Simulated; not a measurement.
Valence configurations of Cm II (all share [Rn]). Method: scalar-relativistic Kohn-Sham, r2SCAN, spin-polarised, spherical densities, finite nucleus; open shells are filled with parallel spins first (spin-orbit coupling, left out, can overturn this in heavy ions); meta-GGA in the generalised Kohn-Sham scheme; Fermi nuclear charge, rms radius 5.8153 fm; computed with a radial shooting solver on a logarithmic mesh with Libxc functionals. Order these by energy: 5f7 6d2; 5f7 6d1 7s1; 5f9; 5f7 7s1.5 7p0.5; 5f7 7s2; 5f8 7s1; 5f5 7s2 7p2; 5f4 7s2 7p3; 5f6 7s2 7p1; 5f6 6d1 7s2.

Answer. From the lowest, in eV above it: 5f7 7s2 0.000; 5f8 7s1 0.170; 5f7 6d1 7s1 0.227; 5f7 7s1.5 7p0.5 1.921; 5f7 6d2 2.230; 5f9 4.108; 5f6 6d1 7s2 8.869; 5f6 7s2 7p1 13.459; 5f5 7s2 7p2 32.531; 5f4 7s2 7p3 57.611. NIST lists [Rn] 5f7 7s2 as the ground configuration; this level of theory agrees among the configurations tried. The energies are those of spherical high-spin densities, not of single terms.

Cost: 10 timed runs behind this took 0.23 to 0.28 s of wall time each (median 0.27 s), on one thread (processor not recorded).
